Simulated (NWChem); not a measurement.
System: GaH5O2; SMILES of its parts O.[GaH2][OH]

```xyz
8

Ga     0.2742     0.5041    -0.0001
H      0.7511     1.0466    -1.4008
H      0.8250     0.8213     1.4424
O     -1.5078    -0.1068     0.0678
H     -2.0280     0.1126    -0.7261
O      0.4763    -1.6513    -0.0775
H     -0.5325    -1.5323    -0.0289
H      0.7347    -2.0104     0.7939
```
Atoms are numbered in this order, from 1.

Program: NWChem. Pople sets run with spherical d functions. Medium grid unless said otherwise, to which SCAN and Minnesota functionals are sensitive. The geometry was optimised at PBE-D3(BJ)/def2-SVP. Hybrids' shares of exact exchange are those that their runs print; pure functionals count as 0. The functionals differ in more than this share.

| row | share of exact exchange | orbital gap (eV) |
|---|---|---|
| PBE/6-31G* | 0.00 | 5.56 |
| MN15-L/6-31G* | 0.00 | 6.50 |
| B3LYP/6-31G* | 0.20 | 7.36 |
| PW6B95/6-31G* | 0.28 | 7.96 |
| M05-2X/6-31G* | 0.56 | withheld |

**Question.** Fit a straight line of the last column on the one before it, predict the withheld value, and compare with the run.

**Answer.** 
1. Means of the 4 shown rows: x = 0.120, y = 6.845. Slope Σ(x − x̄)(y − ȳ)/Σ(x − x̄)² = 0.4152/0.06080 = 6.829; intercept 6.026.
2. The shown rows scatter about the line by 0.333 (root mean square); the largest residual is +0.47, at MN15-L/6-31G*.
3. At x = 0.56 (M05-2X/6-31G*; beyond the shown range) the line gives 9.85.
4. The run gives 10.14, +0.29 from the line, 0.9 times the scatter.
